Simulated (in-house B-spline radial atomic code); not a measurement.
## Ionising the actinium ion Ac⁸⁺ with different functionals

Computed with an all-electron radial atomic-structure program (B-spline basis): scalar-relativistic (spin-free X2C) Hamiltonian, Fermi nucleus of rms radius 5.66974 fm, spin-polarised at highest spin, spherical fractional occupations for the functionals, the average over the highest-spin determinants for Hartree-Fock. The ionisation energy is the difference of two self-consistent energies, [Xe] 4f14 5d10 6s2 6p1 → [Xe] 4f14 5d10 6s2, without Breit or QED terms; ε is the level of the shell that loses the electron (its least bound occupied spin orbital). There is no spin-orbit coupling in this Hamiltonian.

Hybrids are left out here: with spherical fractional occupations of an open shell their exact exchange keeps a self-interaction that integer-occupation calculations don't have.

```tsv
method	rung	ΔSCF (eV)	-ε(6p) (eV)
Hartree-Fock	Hartree-Fock	107.39	107.61
LDA VWN5	LDA	109.12	102.83
LDA PW92	LDA	109.11	102.81
LDA exchange-only	LDA	107.66	101.43
PBE	GGA	108.56	102.33
PBEsol	GGA	108.63	102.45
BLYP	GGA	108.71	102.37
RPBE	GGA	108.36	102.18
PW91	GGA	108.72	102.48
BP86	GGA	108.71	102.53
AM05	GGA	108.64	102.46
OLYP	GGA	108.45	102.34
TPSS	meta-GGA	108.19	102.11
SCAN	meta-GGA	108.55	102.42
r2SCAN	meta-GGA	108.08	102.27
revTPSS	meta-GGA	108.11	102.09
```

Question: How do they compare with the NIST value?

Answer: NIST lists 114 eV ± 2.2 (tabulated theory, ground level to ground level). Errors run from -6.51 to -4.78 eV. The correlated functionals all miss on the same side by more than they spread, so the cause is common to them (spin-orbit coupling, Breit-QED terms, multiplet and fine-structure energies, or a listed next ion that isn't the cheapest removal here) and closeness doesn't rank the functionals. Hartree-Fock also lacks correlation.

Cost: 16 timed runs behind this took 0.21 to 0.41 s of wall time each (median 0.23 s), on one thread (processor not recorded).
